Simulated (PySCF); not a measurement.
CCl4 (SMILES ClC(Cl)(Cl)Cl), singlet, geometry from GFN2-xTB.

Input for PySCF:
```python
from pyscf import gto, scf, dft

mol = gto.M(
    atom='''
C     0.00000000   -0.00000000    0.00000000
Cl    1.00088777    1.00971528    1.05264163
Cl   -1.03919169   -1.03455449    0.98951166
Cl   -1.00311144    1.03279645   -1.02783977
Cl    1.04141537   -1.00795724   -1.01431351
''',
    basis='def2-sv(p)',
    verbose=4,
)

mf = dft.RKS(mol)
mf.xc = 'm06'
mf.kernel()
mf.analyze()
```

### Question
Estimate the HOMO-LUMO gap that PySCF with M06/def2-SV(P) returns for this input.

### Answer
7.93 eV

### Question
What is the computed HOMO energy (M06/def2-SV(P))?

### Answer
-8.77 eV

### Question
Give the nuclear repulsion energy at the level M06/def2-SV(P).

### Answer
439.6912 Eh

### Question
What dipole moment does M06/def2-SV(P) give?

### Answer
0.00 D

### Question
Estimate the number of basis functions that M06/def2-SV(P) returns for this input.

### Answer
86

### Question
What is the computed total energy (M06/def2-SV(P))?

### Answer
-1878.1860 Eh
